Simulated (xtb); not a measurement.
FGa (SMILES [F][Ga]), singlet, geometry from GFN2-xTB (such geometries of metal compounds can be far from the true shape).

xtb was given this input:
```
$ xtb mol.xyz --gfn 2 --etemp 3000 --json

# file mol.xyz
2

Ga    -0.00000000    -0.00000000    -0.40479707
F      0.00000000     0.00000000     1.39430103
```

Task: What does this run give for the dipole moment, total energy (a free energy at this electronic temperature), HOMO-LUMO gap, partial charges in atom order?

Result: 
| Quantity | Result |
|---|---|
| dipole moment | 3.60 D |
| total energy (a free energy at this electronic temperature) | -6.0380 Eh |
| HOMO-LUMO gap | 6.43 eV |
| partial charges in atom order | Ga1 0.37, F2 -0.37 |
